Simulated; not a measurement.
Values are calculated unless marked as measured or tabulated.
Es XXXIII, 67 electrons, occupied as [Kr] 4d10 4f14 5s2 5p5.

Code: a radial shooting solver on a logarithmic mesh with Libxc functionals. Model: scalar-relativistic Kohn-Sham, PBE, spin-unpolarised, spherical densities, point nucleus.

Energy parts (eV):
part                       energy
total                  -908302.01
kinetic                1112374.32
electron-nucleus      -2272986.01
Hartree                 265946.96
exchange-correlation    -13637.29

Orbitals (lengths in bohr, moments of r in powers of bohr; <r^-3> diverges for s and p1/2):
1s: occ. 2; eigenvalue (eV) -140351.5
2s: occ. 2; eigenvalue (eV) -27791.80
2p: occ. 6; eigenvalue (eV) -22573.61; <r^-3> 65450
3s: occ. 2; eigenvalue (eV) -7880.157
3p: occ. 6; eigenvalue (eV) -6456.446; <r^-3> 16400
3d: occ. 10; eigenvalue (eV) -5374.225; <r^-3> 1693
4s: occ. 2; eigenvalue (eV) -2761.324
4p: occ. 6; eigenvalue (eV) -2293.895; <r^-3> 4571
4d: occ. 10; eigenvalue (eV) -1878.633; <r^-3> 440.4
4f: occ. 14; eigenvalue (eV) -1459.779; <r^-3> 103.1
5s: occ. 2; eigenvalue (eV) -1275.100
5p: occ. 5; eigenvalue (eV) -1105.877; <r^-3> 1466

The highest occupied level is 5p at -1105.9 eV. The density falls to 0.001 e/bohr^3 at r = 1.35 bohr.

Time and hardware: the calculation behind this needed 0.14 s (wall time) on one thread (processor not recorded).
